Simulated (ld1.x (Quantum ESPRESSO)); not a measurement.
# What the settings do to the TM semilocal potential of radium (Ra)

Base potential:

ld1.x (Quantum ESPRESSO) 7.5 input, shortened:

```
&input
   title='Ra', zed=88., rel=1, dft='PBE', iswitch=3,
   config='[Rn] 6d0 7s2 7p0'
 /
 &inputp
   pseudotype=1, tm=.true., lloc=1,
   nlcc=.false.
 /
3
6S  1  0   2.00   0.00  2.85  2.85  0.0
6D  3  2   0.00   0.00  3.10  3.10  0.0
6P  2  1   6.00   0.00  2.50  2.50  0.0
 &test
   configts(1)='6s2 6p6 6d0 7s2 7p0'
 /
```

Occupied shells without a wave of their own: 7s. They enter only through the test configuration that unscreens the potential.

All-electron outer shells of the reference configuration (PBE, scalar-relativistic, ld1.x):

| shell | level (eV) | outermost node (bohr) | outermost maximum (bohr) |
| --- | --- | --- | --- |
| 5p | -159.62 | 0.43 | 0.77 |
| 5d | -69.20 | 0.46 | 0.88 |
| 6s | -34.97 | 0.86 | 1.53 |
| 6p | -16.58 | 0.98 | 1.84 |
| 7s | -3.28 | 2.00 | 4.10 |
| 6d | -1.31 | 1.22 | 3.03 |
| 7p | -1.01 | 2.56 | 5.74 |

Cutoffs, loose and tight: the cutoffs (Ry, on a coarse ladder) from which the occupation-weighted sum of valence levels, in a spherical-Bessel basis at the reference potential, stays within 10 and 1 mRy of its value at 400 Ry. They do not see the model core or the augmentation charge, which bear on the density cutoff. Test errors are all-electron minus pseudo excitation energies from the reference, over the configurations 6s2 6p6 6d0 7s1 7p0; 6s2 6p6 6d0 7s0 7p0; 6s2 6p6 6d0 7s1.5 7p0; 6s2 6p6 6d0.5 7s1.5 7p0; 6s2 6p5 6d0 7s2 7p0; 6s2 6p6 6d0 7s1 7p1; 6s2 6p6 6d1 7s1 7p0. A dash means not determined; rows that change the core or the reference have their own tests. The largest error is taken over the tests solved by every variant that gives reliable tests at all: 6s2 6p5 6d0 7s2 7p0; 6s2 6p6 6d0 7s0 7p0; 6s2 6p6 6d0 7s1 7p0; 6s2 6p6 6d0 7s1.5 7p0; 6s2 6p6 6d0.5 7s1.5 7p0; 6s2 6p6 6d1 7s1 7p0.

Cutoffs are not given where the Bessel-basis levels miss the radial ones by over 6 mRy, ghosts where they miss by over 20 mRy; a channel whose overlap is not positive is not tested.

In the semilocal form every listed channel keeps its own potential, so the choice of the local channel does not act on these tests. It acts once the file is put into the separable form.

A semilocal file is local in each channel, so a ghost entry of none says nothing of the separable form that plane-wave codes build from it.

```csv
change,outcome,"cutoff, loose","cutoff, tight",bound ghosts,largest test error (meV)
base,"generated, misses its reference levels by 11.64 eV",–,–,not determined,-8965
"type PAW, which also changes the form from semilocal to separable; waves now 6s (bound): rcut 2.50, rcutus 2.85 bohr; 7s (bound): rcut 2.50, rcutus 2.85 bohr; 6p (bound): rc 2.50 bohr; 7p (bound): rc 2.50 bohr; 6d (bound): rcut 2.70, rcutus 3.10 bohr; 6d channel at 0.3 Ry: rcut 2.70, rcutus 3.10 bohr; local potential all-electron potential smoothed inside 2.95 bohr (lloc = -1); core correction a·sin(br)/r model core, default radius (ld1.x builds one for every PAW set, though the input has nlcc=.false.); augmentation PSQ, radius 2.75 bohr",failed: invmat: error in DGETRF,–,–,–,–
"core [Xe] 4f14 5d10 6s2, valence charge 8; reference 6p6 6d0 7s2 7p0; waves now 6p (bound): rc 2.15 bohr; 6d (bound): rc 3.25 bohr; 7s (bound): rc 4.20 bohr; local potential the s channel; core correction a·sin(br)/r model core inside 1.40 bohr",generated,30 Ry,45 Ry,none,-67 over the solved tests; 2 of 7 tests not solved or not reliable
"all radii scaled by about 1.42 (s 4.04, p 3.54, d 4.38 bohr)",failed: the pseudo-atom did not reach self-consistency,–,–,–,–
wave 6s (bound): rc 2.85 bohr becomes 6s (bound): rc 3.58 bohr,failed: the pseudo-atom did not reach self-consistency,–,–,–,–
wave 6d (bound): rc 3.10 bohr becomes 6d (bound): rc 2.60 bohr,"generated, misses its reference levels by 11.64 eV",–,–,not determined,-8965
local potential the d channel,"generated, misses its reference levels by 11.64 eV",–,–,not determined,-8965
functional PBEsol,"generated, misses its reference levels by 11.60 eV",–,–,not determined,-8873
```

Time and hardware: 8 timed runs behind this (3 unconverged or failed) lasted 0.19 to 5.3 s of wall time each (median 2.6 s), on one thread (processor not recorded).
